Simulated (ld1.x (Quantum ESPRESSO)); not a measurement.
## U: excitation energies, all-electron against TM

ld1.x (Quantum ESPRESSO) 7.5 input, shortened:

```
&input
   title='U', zed=92., rel=1, dft='PZ', iswitch=3,
   config='[Rn] 5f3 6d1 7s0 7p0'
 /
 &inputp
   pseudotype=2, tm=.true., lloc=1,
   nlcc=.false.
 /
4
6S  1  0   2.00   0.00  1.75  1.75  0.0
6D  3  2   1.00   0.00  4.20  4.20  0.0
5F  4  3   3.00   0.00  1.40  1.40  0.0
6P  2  1   6.00   0.00  2.05  2.05  0.0
 &test
   configts(1)='5f3 6s2 6p6 6d1 7s0 7p0'
 /
```

Energies are relative to the spin-unpolarised reference configuration 5f3 6s2 6p6 6d1 7s0 7p0; without spin polarisation the order of configurations can differ from experiment. Spin-polarised rows fill each open shell by Hund’s rule, majority spin first. Not all tests gave a result: 2 of 9 tests not solved or not reliable. Left out of the table: 5f3 6s2 6p6 6d1 7s0 7p2 (solver errors, printed error -1237 eV); 5f3 6s2 6p6 6d1 7s2 7p0 (spin-polarised) (solver errors, printed error +1.8 eV).

```tsv
valence configuration	charge	ΔE all-electron (eV)	error AE − PS (meV)
5f3 6s2 6p6 6d1 7s2 7p0	0	-19.277	+432
5f3 6s2 6p6 6d0 7s0 7p0	+3	18.362	+0.8
5f3 6s2 6p6 6d1 7s1.5 7p0	+0.5	-16.458	+368
5f3 6s2 6p6 6d0 7s2 7p0	+1	-13.698	+592
5f3 6s2 6p6 6d1 7s0 7p0 (spin-polarised)	+2	-1.484	+1483
```

Question: What are ΔE and the potential's error for 5f2 6s2 6p6 6d0 7s0 7p0?

Answer: ΔE = 51.282 eV all-electron; the error (AE − PS) is +131 meV.

Question: What are ΔE and the potential's error for 5f3 6s2 6p6 6d1 7s1 7p0?

Answer: ΔE = -12.346 eV all-electron; the error (AE − PS) is +279 meV.

Levels in the configuration 5f3 6s2 6p6 6d1 7s1 7p0:

```json
{"level": "5f", "all-electron (eV)": "-9.590", "pseudo (eV)": "-9.411"}
{"level": "6s", "all-electron (eV)": "-54.232", "pseudo (eV)": "-54.064"}
{"level": "6p", "all-electron (eV)": "-29.498", "pseudo (eV)": "-29.355"}
{"level": "6d", "all-electron (eV)": "-8.098", "pseudo (eV)": "-8.011"}
{"level": "7s", "all-electron (eV)": "-9.571", "pseudo (eV)": "-9.772"}
```

Run time: the calculation behind this took 3.1 s of wall time on one thread (processor not recorded).
